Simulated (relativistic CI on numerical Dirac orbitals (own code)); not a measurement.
# Radial parameters of Fr78+

These numbers are calculated, not measured: Dirac-Coulomb-Breit CI, separate exchange-only KLI orbitals for each configuration, model QED, unscaled Slater integrals (own radial code, finite nucleus).

Slater integrals F^k, G^k are unscaled and averaged over j, outside the closed core 1s2; ζ comes from projecting the Hamiltonian with its Breit term on Σ l·s of the shell.

- 2s2.2p5: ζ(2p) = 1.6016e+07 cm⁻¹; <r>(2p) = 0.0551, <r^2>(2p) = 0.003737 (bohr units).
- 2s2.2p4.3s: F^2(2p,2p) = 1.6861e+06, ζ(2p) = 1.6172e+07, G^1(2p,3s) = 187950 cm⁻¹; <r>(2p) = 0.05486, <r^2>(2p) = 0.003704, <r>(3s) = 0.1448, <r^2>(3s) = 0.02408 (bohr units).
- 2s2.2p4.3p: F^2(2p,2p) = 1.6854e+06, ζ(2p) = 1.6171e+07, F^2(2p,3p) = 487200, G^0(2p,3p) = 201060, G^2(2p,3p) = 214640, ζ(3p) = 4.5628e+06 cm⁻¹; <r>(2p) = 0.05488, <r^2>(2p) = 0.003707, <r>(3p) = 0.1433, <r^2>(3p) = 0.02392 (bohr units).

Averages of the first 10 configurations, taken without configuration mixing, which lowers the lowest level and can move excited configurations by several eV; other configurations of the list can lie among them:

| Configuration | Parity | States | Average energy above the lowest level (eV) |
| --- | --- | --- | --- |
| 2s2.2p5 | odd | 6 | 994.5 |
| 2s.2p6 | even | 2 | 3605.9 |
| 2s2.2p4.3s | even | 30 | 13729.2 |
| 2p6.3s | even | 2 | 18950.9 |
| 2s2.2p4.3p | odd | 90 | 14475.3 |
| 2p6.3p | odd | 6 | 19681.0 |
| 2s2.2p4.3d | even | 150 | 15053.1 |
| 2p6.3d | even | 10 | 20259.1 |
| 2s.2p5.3s | odd | 24 | 16301.6 |
| 2s.2p5.3p | even | 72 | 17039.7 |

The calculation behind this took 0.73 s (wall time) on one thread (processor not recorded).
